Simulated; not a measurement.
Consider the cleavage of the Si–B bond: `B[SiH2]CN` + NH₃ → `NC[SiH2]N` + BH₃.

Calculated with an electronic-structure code (gas phase, PBE0-D4/def2-TZVP geometries, no zero-point term in ΔE). CCSD(T)/CBS adds triple-zeta CCSD(T) − MP2 to the extrapolated MP2 energy (def2 sets, frozen cores). This one scheme is used for every species. Functionals use def2-TZVPP. B3LYP here is the variant with VWN-RPA as its local correlation; programs differ in this. Each species was taken in one conformer, which may not be the lowest.

`B[SiH2]CN`:

Z-matrix (Å, degrees):
```
Si
C 1 1.887
B 1 2.009 2 114.5
H 1 1.500 2 108.2 3 118.1
H 1 1.491 2 110.3 3 -125.6
N 2 1.457 1 111.4 3 -175.8
H 2 1.096 1 107.1 3 65.4
H 2 1.103 1 108.3 3 -48.5
H 3 1.197 1 123.2 2 8.5
H 3 1.197 1 119.9 2 -172.9
H 6 1.012 2 111.0 1 59.1
H 6 1.012 2 111.4 1 178.4
```

NH₃:

Z-matrix (Å, degrees):
```
N
H 1 1.013
H 1 1.013 2 107.1
H 1 1.013 2 107.1 3 -114.5
```

`NC[SiH2]N`:

Z-matrix (Å, degrees):
```
C
Si 1 1.879
N 1 1.465 2 108.4
H 1 1.101 2 111.2 3 -127.1
H 1 1.095 2 106.9 3 116.8
N 2 1.717 1 106.2 3 -58.5
H 2 1.500 1 107.4 3 65.2
H 2 1.489 1 112.0 3 -177.9
H 3 1.012 1 111.3 2 174.2
H 3 1.013 1 110.5 2 -67.3
H 6 1.007 2 121.3 1 -179.0
H 6 1.010 2 115.6 1 41.2
```

BH₃:

Z-matrix (Å, degrees):
```
B
H 1 1.193
H 1 1.193 2 120.0
H 1 1.193 2 120.0 3 180.0
```

```tsv
species	B3LYP energy (Eh)
`B[SiH2]CN`	-412.05114
NH₃	-56.58862
`NC[SiH2]N`	-442.04087
BH₃	-26.62450
```

Task: Work out ΔE.

Result: ΔE = (-442.04087) + (-26.62450) − (-412.05114) − (-56.58862) = -0.02561 Eh = -67.2 kJ/mol. CCSD(T)/CBS gives -68.9 kJ/mol.

Largest T1 diagnostic among the species: 0.011.

From PBE to PBE0 (25 % exact exchange), in def2-TZVPP and without D4, ΔE moves by −7.6 kJ/mol. In def2-TZVPP, CCSD(T) changes the Hartree–Fock value by +15.3 kJ/mol (the triples alone add +1.5 kJ/mol) and MP2 changes it by +5.9 kJ/mol.

Wall times of runs on species here (4 to 12 atoms): PBE0-D4/def2-TZVPP single point (4 runs), 0.45 to 4.1 s each on 2 to 4 threads; PBE0-D4/def2-TZVP vibrational analysis (3 runs), 3.5 s to 3.7 min each on 2 threads; PBE0-D4/def2-TZVP relaxation (4 runs), 2 s to 1.7 min each on 2 to 4 threads; CCSD(T)/def2-TZVPP single point (4 runs), 0.85 s to 11 min each on 2 to 4 threads. They ran on various AMD EPYC and Arm Neoverse processors (where recorded). Some hosts were shared, and the program was a development build.
